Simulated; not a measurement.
The actinium ion Ac64+, configuration [Ar] 3d7. Calculated with a radial shooting solver on a logarithmic mesh with Libxc functionals: non-relativistic Kohn-Sham, LB94 model potential, spin-polarised, spherical densities, point nucleus; open shells are filled with parallel spins first (spin-orbit coupling, left out, can overturn this in heavy ions); relativity is left out, which matters for an element this heavy.

Normalised radial functions P(r) = r R(r), r in bohr:

```
   r/bohr * 2p down (the largest magnitude, 4.01, reaches the edge; | marks zero)
  0.00169 |*
 0.002097 |*
 0.002603 |*
  0.00323 | *
 0.004042 |  *
 0.005016 |   *
 0.006225 |     *
 0.007788 |       *
 0.009666 |           *
    0.012 |               *
  0.01501 |                     *
  0.01863 |                            *
  0.02312 |                                    *
  0.02869 |                                            *
   0.0359 |                                                   *
  0.04455 |                                                      *
  0.05529 |                                                     *
  0.06917 |                                              *
  0.08585 |                                   *
   0.1066 |                       *
   0.1333 |           *
   0.1654 |    *
   0.2053 | *
   0.2548 *
   0.3188 *
   0.3957 *
   0.4911 *
```

2p down: eigenvalue -19917.2 eV, 0 radial nodes, <r> = 0.0597 bohr, 90 % of the charge inside 0.0961 bohr.

Timing: the calculation behind this took 0.12 s on one thread (processor not recorded).
